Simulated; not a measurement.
Reactions of C₂H₈BFSi (`B[SiH](F)CC`).

Calculated with an electronic-structure code (gas phase, PBE0-D4/def2-TZVP geometries, no zero-point term in ΔE). CCSD(T)/CBS is the MP2 limit (def2-TZVPP, def2-QZVPP) plus CCSD(T) − MP2 in def2-TZVPP, frozen cores. This one scheme is used for every species, atoms too. No spin–orbit coupling; open shells (•) take unrestricted orbitals. Spin–orbit coupling would lower the free atoms: a little for B, C, F, Si. For Br, Ge outer-core shells are correlated without core-valence functions, so the limit isn't a true one: a few kJ/mol of doubt a bond, and 10 to 20 or more in all where bonds break to atoms. Scalar relativity is left out up to krypton. One conformer a species, not always the lowest. Close contacts that the SMILES don't draw, and that count in the energies: Br···B 2.66 Å in `B[SiH](F)Br`.

Order these by ΔE at CCSD(T)/CBS, lowest first. (Estimate.)
A. `B[SiH](F)CC` → B• + 2 C• + F• + 8 H• + Si•
B. `B[SiH](F)CC` → `CC([SiH3])BF`
C. `B[SiH](F)CC` + `[OH][Al]1[CH2][NH]1` → `[BH2][Al]1[CH2][NH]1` + `CC[SiH](O)F`
D. `B[SiH](F)CC` + `O[SiH2][CH2][GeH3]` → `B[SiH2][CH2][GeH3]` + `CC[SiH](O)F`
E. `B[SiH](F)CC` + `C#[C][AlH][OH]` → `B[SiH](O)F` + `C#[C][AlH][CH2]C`
F. `B[SiH](F)CC` + HBr → `B[SiH](F)Br` + `CC`
G. `B[SiH](F)CC` + `[AlH2][SiH2][SiH3]` → `CC[SiH](F)[AlH2]` + `B[SiH2][SiH3]`

F (-105.0 kJ/mol), B (-53.4 kJ/mol), D (-25.7 kJ/mol), C (+1.6 kJ/mol), G (+13.7 kJ/mol), E (+46.8 kJ/mol), A (+4778.4 kJ/mol).

Largest T1 diagnostic: 0.016, for `[BH2][Al]1[CH2][NH]1`.

Wall-clock times of runs on species here (2 to 13 atoms): PBE0-D4/def2-TZVPP single point (16 runs), 0.5 to 6.5 s each on 2 to 4 threads; CCSD(T)/def2-QZVPP single point (2 runs), 6.5 s to 4.8 min each on 2 threads. They ran on various AMD EPYC, Arm Neoverse and Intel Xeon processors (where recorded). Some hosts were shared, and the program was a development build.
